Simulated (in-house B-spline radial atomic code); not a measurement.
# Ionising Po7+ with different functionals

Computed with an all-electron radial atomic-structure program (B-spline basis): scalar-relativistic (spin-free X2C) Hamiltonian, Fermi nucleus of rms radius 5.5628 fm, spin-polarised at highest spin, spherical fractional occupations for the functionals, the average over the highest-spin determinants for Hartree-Fock. The ionisation energy is the difference of two self-consistent energies, [Xe] 4f14 5d9 → [Xe] 4f14 5d8, without Breit or QED terms; ε is the level of the shell that loses the electron (its least bound occupied spin orbital). There is no spin-orbit coupling in this Hamiltonian.

Hybrids are left out here: with spherical fractional occupations of an open shell their exact exchange keeps a self-interaction that integer-occupation calculations don't have.

```json
{"method": "Hartree-Fock", "rung": "Hartree-Fock", "ΔSCF (eV)": "127.43", "-ε(5d) (eV)": "128.57"}
{"method": "LDA VWN5", "rung": "LDA", "ΔSCF (eV)": "128.97", "-ε(5d) (eV)": "119.59"}
{"method": "LDA PW92", "rung": "LDA", "ΔSCF (eV)": "128.96", "-ε(5d) (eV)": "119.58"}
{"method": "LDA exchange-only", "rung": "LDA", "ΔSCF (eV)": "126.90", "-ε(5d) (eV)": "117.58"}
{"method": "PBE", "rung": "GGA", "ΔSCF (eV)": "128.63", "-ε(5d) (eV)": "119.28"}
{"method": "PBEsol", "rung": "GGA", "ΔSCF (eV)": "128.66", "-ε(5d) (eV)": "119.31"}
{"method": "BLYP", "rung": "GGA", "ΔSCF (eV)": "128.40", "-ε(5d) (eV)": "119.05"}
{"method": "RPBE", "rung": "GGA", "ΔSCF (eV)": "128.57", "-ε(5d) (eV)": "119.22"}
{"method": "PW91", "rung": "GGA", "ΔSCF (eV)": "?", "-ε(5d) (eV)": "?"}
{"method": "BP86", "rung": "GGA", "ΔSCF (eV)": "128.73", "-ε(5d) (eV)": "119.37"}
{"method": "AM05", "rung": "GGA", "ΔSCF (eV)": "128.72", "-ε(5d) (eV)": "119.35"}
{"method": "OLYP", "rung": "GGA", "ΔSCF (eV)": "129.07", "-ε(5d) (eV)": "119.72"}
{"method": "TPSS", "rung": "meta-GGA", "ΔSCF (eV)": "?", "-ε(5d) (eV)": "?"}
{"method": "SCAN", "rung": "meta-GGA", "ΔSCF (eV)": "128.94", "-ε(5d) (eV)": "119.70"}
{"method": "r2SCAN", "rung": "meta-GGA", "ΔSCF (eV)": "128.99", "-ε(5d) (eV)": "119.74"}
{"method": "revTPSS", "rung": "meta-GGA", "ΔSCF (eV)": "128.65", "-ε(5d) (eV)": "119.32"}
```

Q: What does PW91 give?

A: ΔSCF 128.73 eV, and -ε(5d) = 119.38 eV.

Q: What does TPSS give?

A: ΔSCF 128.63 eV, and -ε(5d) = 119.31 eV.

Q: How do they compare with the NIST value?

A: NIST lists 125 eV ± 2.1 (tabulated theory, ground level to ground level). Errors run from +1.90 to +4.07 eV; all lie within about twice that uncertainty, so the table can't rank the methods. Hartree-Fock also lacks correlation.

Cost: 16 timed runs behind this took 0.26 to 0.45 s of wall time each (median 0.29 s), on one thread (processor not recorded).
